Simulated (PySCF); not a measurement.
Input for PySCF:
```python
from pyscf import gto, scf

mol = gto.Mole()
mol.atom = '''
    Cl   -0.626465   -1.402975   -1.924376
    Ge   -0.091224   -0.502076    0.101447
    Cl    2.088520   -0.480822    0.042006
    Cl   -0.609166    1.772243   -0.494412
    Cl   -0.679019    1.132387    2.031980
'''
mol.basis = 'sto-3g'
mol.charge = 0
mol.spin = 2
mol.verbose = 3
mol.build()

mf = scf.UHF(mol)
mf.kernel()
g = mf.nuc_grad_method()
grad = g.kernel()
```

Problem. What is the computed dipole moment (HF/STO-3G, gradient run with PySCF)?

Solution. 3.67 D

Problem. Give the Mulliken (on the basis functions themselves) charges in atom order at the level HF/STO-3G, gradient.

Solution. Cl1 -0.31, Ge2 0.95, Cl3 -0.30, Cl4 -0.27, Cl5 -0.06

These values belong to the state on which the SCF converged, which isn't shown to be the lowest.
